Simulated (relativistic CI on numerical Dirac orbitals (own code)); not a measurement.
# Db XXIV: q coefficients and field-shift factors

Computed by Dirac-Coulomb-Breit CI, KLI orbitals optimised for each configuration, derivatives by finite differences, unscaled Slater integrals, QED left out (own radial code, finite nucleus).

Configurations in the expansion (outside the closed core [Xe] 4f14 5d10): 5f2 6s2, 5f4, 5f3 6s, 5f2 6s 6p, 5f 6s2 6p, 5f 6s 6p2, 6s2 6p2, 6s 6p3, 5f2 6p2, 5f 6p3. Double excitations out of closed p, d and f shells are left out; levels of such configurations are missing from the list, as are those of other unlisted configurations, and high levels can miss mixing partners.

With x = (α/α₀)² − 1 an excitation energy changes as ω = ω₀ + qx; K = 2q/ω₀ is the relative enhancement. Terms are leading LS components, so labels can repeat. The field-shift factor is F = δν/δ⟨r²⟩ for the transition from the lowest level.

Lowest level 5f2 6s2 3H_4.

```csv
Level,ω₀ (cm⁻¹),q (cm⁻¹),K,F (GHz/fm²)
5f2 6s2 3F_2,14265.9,-440.9,-0.0618,4.11
5f2 6s2 3H_5,37432.8,32810,1.75,18.6
5f2 6s2 1G_4,45248.9,29800,1.32,22.3
5f2 6s2 3F_3,46065.1,32020,1.39,19.4
5f2 6s2 3P_0,53768.6,5150,0.192,-8.99
5f3 6s 5I°_4,58035.2,909300,31.3,-4680
5f2 6s2 3H_6,61539.4,42080,1.37,23.4
5f2 6s2 3P_2,67756.8,31250,0.922,18.4
5f3 6s 5I°_5,68868.9,916100,26.6,-4700
5f2 6s2 3P_1,77997.9,33240,0.852,14.8
5f3 6s 5F°_1,85505.9,907400,21.2,-4680
5f2 6s2 3F_4,86441.8,64860,1.5,39.1
5f3 6s 5F°_2,90145.2,908300,20.2,-4680
5f2 6s2 1I_6,90983.3,55660,1.22,32.2
5f3 6s 5I°_6,94794.2,942500,19.9,-4660
5f3 6s 5G°_2,99623.4,910800,18.3,-4670
5f3 6s 5I°_5,100778.6,940400,18.7,-4700
5f3 6s 5G°_3,105254.7,918100,17.4,-4680
5f2 6s2 3P_2,110654.4,62250,1.13,39.3
5f3 6s 3G°_4,110785.0,937100,16.9,-4670
5f3 6s 5I°_7,112766.2,951200,16.9,-4660
5f3 6s 5S°_2,112898.6,934100,16.5,-4650
5f3 6s 5F°_3,114243.4,936000,16.4,-4660
```

At this charge transitions that keep the count of f electrons are usually good to a few per cent. Terms inside the open d or f shell come out 10 to 20 % too wide with unscaled integrals. Levels that differ in their count of f electrons can be misplaced by several ten thousand cm⁻¹, since the correlation energy of f electrons is missing or only estimated; rates across such gaps can be off by orders of magnitude.
